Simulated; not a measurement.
Input:

Input:
```yaml
crystal:
  periodic: [false, false, false]
  atoms:
    - {symbol: Zn, position_ang: [-0.35261563, -0.22042882, -0.28313080]}
    - {symbol: C, position_ang: [1.09707615, 0.68580963, 0.88089131]}
    - {symbol: H, position_ang: [1.62254981, -0.09468543, 1.42965800]}
    - {symbol: H, position_ang: [0.59808928, 1.37333936, 1.56262069]}
    - {symbol: H, position_ang: [1.77537304, 1.21935279, 0.21629743]}
basis:
  gaussian:
    orbitals: def2-TZVPD
hamiltonian:
  xc: {name: PBE-QIDH}
magnetization: {spin_polarized: true, initial_magnetization: 1}
correlation: {electrons: outside_noble_gas}
```

Problem. Which total energy does the run end on?

Solution. -1818.68627 Eh (PBE-QIDH/def2-TZVPD). The basis has 115 functions.

The spin state was set by rule; other spins were not relaxed.
